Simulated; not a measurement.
The numbers below are computed, except where a source is named.
All-electron atom: Pa LXXXII in [He] 2s2 2p4 3s2 (not the ground configuration).

Code: a radial shooting solver on a logarithmic mesh with Libxc functionals. Model: scalar-relativistic Kohn-Sham, exchange-only PBE, spin-polarised, spherical densities, point nucleus; open shells are filled with parallel spins first (spin-orbit coupling, left out, can overturn this in heavy ions).

Energy parts (eV):
part                   energy
total              -453168.42
kinetic             568559.61
electron-nucleus  -1041175.08
Hartree              23812.56
exchange             -4365.50

Orbitals (lengths in bohr, moments of r in powers of bohr; r(max) is where P^2 peaks; r(90%) holds 90 % of the orbital's charge):
orbital  occ.  eigenvalue (eV)  <1/r>  r(90%)       <r^4>    r(max)
1s up       1        -122107.1  120.8  0.0256   2.052e-07  0.008269
1s down     1        -122066.9  120.8  0.0256   2.050e-07  0.008267
2s up       1        -29350.23  29.05  0.0889  0.00002590   0.04850
2s down     1        -29282.23  29.01  0.0890  0.00002602   0.04853
2p up       3        -25919.65  24.36  0.0858  0.00002249   0.04111
2p down     1        -25842.83  24.33  0.0859  0.00002264   0.04115
3s up       1        -12101.76  11.72   0.200   0.0006805    0.1305
3s down     1        -12088.56  11.70   0.200   0.0006833    0.1307
3p up       0        -11102.57  10.38   0.204   0.0007255    0.1305
3p down     0        -11087.88  10.36   0.204   0.0007293    0.1307
3d up       0        -10474.70  9.690   0.184   0.0004706    0.1032
3d down     0        -10454.99  9.664   0.185   0.0004749    0.1036
4s up       0        -6508.548  6.218   0.359    0.007323    0.2578
4s down     0        -6503.270  6.212   0.359    0.007346    0.2580
4f up       0        -5719.289  5.241   0.312    0.003939    0.1910
4f down     0        -5717.790  5.237   0.312    0.003945    0.1911

The highest occupied level is 3s down at -12088.6 eV. The density falls to 0.001 e/bohr^3 at r = 0.41 bohr. Spin moment in Bohr magnetons: 2. Summed over all electrons, <r^2> = 0.06495 bohr^2, which gives a Langevin (diamagnetic) susceptibility term of -0.0514 x 10^-6 cm^3/mol.

The run behind this took 0.13 s of wall time on one thread (processor not recorded).
